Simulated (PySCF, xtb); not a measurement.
C2H3ClF2Si, SMILES C(=C/[SiH](F)F)/Cl. Atoms are numbered in the order given.

```xyz
9

F      2.0586    -1.5975    -0.3622
Si     1.0660    -0.3184    -0.1629
F      1.1541     0.5588    -1.5337
C     -0.6435    -1.0092     0.0795
C     -1.7048    -0.2976     0.5024
Cl    -1.6353     1.4077     0.8431
H      1.5796     0.5167     0.9583
H     -0.8170    -2.0837    -0.1076
H     -2.7105    -0.7166     0.6699
```

Coordinates come from a PBE-D3(BJ)/def2-SVP optimisation. The structure was generated by enumeration; whether it is a known compound was not checked. Other conformers were not sampled.

Calculation: C-PCM-ωB97X/def2-SVP (PySCF 2.14.0).

The values are the electrostatic part of the solvation free energy, E(continuum) − E(gas) at the gas-phase geometry, in a cavity of scaled van der Waals radii (PySCF's table); cavitation and dispersion terms are not included. In vacuum the orbital gap is 11.27 eV. The dipole moment in vacuum is 2.57 D.

Question: Estimate the values in water (ε = 78.36), chlorobenzene (ε = 5.70), dichloromethane (ε = 8.93). (An estimate is asked for; the answer gives what the named calculation found.)

Answer: 
```
solvent              ε  ΔG(elec) (kcal/mol)  dipole (D)  gap (eV)
---------------  -----  -------------------  ----------  --------
water            78.36                 -3.8        3.10     11.30
chlorobenzene     5.70                 -3.1        3.00     11.29
dichloromethane   8.93                 -3.4        3.04     11.30
```

For comparison, GFN2-xTB/ALPB(water) (xtb, at the GFN2-xTB geometry, all terms of that model) gives -0.9 kcal/mol.
